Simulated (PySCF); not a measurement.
Work out the structure from these simulated measurements.

Formula: CH7FGeSi.

| Item | Value |
| --- | --- |
| XPS | Si2p3/2 106.8, C1s 290.4, F1s 691.1, Si1s 1846.6 eV [ΔSCF SCAN, pcX-2 on the ionised atom, pcseg-1 elsewhere, spin-free X2C, 2p3/2 from a spin–orbit splitting computed afterwards within the 2p shell] |
| Polarisability | 70.7 au [PBE0/def2-SVPD] |
| NMR, other nuclei | isotropic shieldings of nuclei other than C and H, by class: 404 (1 F), 397 (1 Si), 1224 (1 Ge) ppm [GIAO PBE/pcSseg-2] |
| 13C NMR | chemical shifts (computed TMS as zero) by class: -3.1 (1 C) ppm [GIAO PBE/pcSseg-2] |
| Dipole | 2.63 D [PBE0/def2-SVPD] |
| UV, first state | lowest singlet excitation: 7.44 eV (167 nm, f = 0.034) [TDDFT PBE0/def2-SVPD] |
| Rotational structure | rotational constants A, B, C: 6.637, 1.796, 1.543 GHz [PBE0-D3(BJ)/def2-SVP] |

Gas-phase values; electronic properties from PySCF, density fitting. Levels stand in brackets. One conformer (not necessarily the lowest) at the PBE0-D3(BJ)/def2-SVP geometry, without solvent, vibrations or thermal averaging. The calculation (core ionisation apart) is non-relativistic and has no spin–orbit coupling, an omission that weighs most on germanium. Each NMR value is the plain mean over a class of atoms that symmetry, rotation or inversion makes alike.

Question: Give a SMILES that accounts for the data.

Answer: Numbering: `[F:1][GeH2:2][CH2:3][SiH3:4]`. The one carbon: sp3 carbon bound to silicon [C3] (-3.1 ppm). The other shieldings belong to: 404 ppm, fluorine bonded to Ge [F1]; 397 ppm, SiH3 silicon [Si4]; 1224 ppm, germanium bonded to C, F and 2 H [Ge2]. The core levels belong to: Si2p3/2 106.8 eV, SiH3 silicon [Si4]; C1s 290.4 eV, sp3 carbon bound to silicon [C3]; F1s 691.1 eV, fluorine bonded to Ge [F1]; Si1s 1846.6 eV, SiH3 silicon [Si4]. No core level of Ge was computed. The optimised geometry has point group C1 and is an asymmetric top. Structure: `[F][GeH2][CH2][SiH3]`. Computed isomers that give other values at the same levels: `F[C@@H]([SiH3])[GeH3]` (13C chemical shifts (computed TMS as zero) by class: 86.3 (1 C) ppm); `C[Si@H](F)[GeH3]` (13C chemical shifts (computed TMS as zero) by class: 2.1 (1 C) ppm); `F[SiH2][CH2][GeH3]` (core binding energies: Si2p3/2 107.8, C1s 290.3, F1s 692.1, Si1s 1847.7 eV). The assignments are read from this structure; whether some other isomer fits the data as well wasn't checked. NMR values of atoms bound to Ge lack the spin–orbit term that these neighbours bring.

Shape of the structure used: `[F:1][GeH2:2][CH2:3][SiH3:4]`: F1–Ge2–C3–Si4 -56°.

Run times: 7 timed runs behind this (inputs of 11 atoms) needed 16 to 76 s of wall time each (median 36 s), on one thread (processor not recorded). Among them: PBE0-D3(BJ)/def2-SVP geometry optimisation, 36 s; PBE/pcSseg-2 NMR shielding (3 runs), 32 to 47 s each; TDDFT PBE0/def2-SVPD, 76 s. This isn't a like-for-like benchmark.
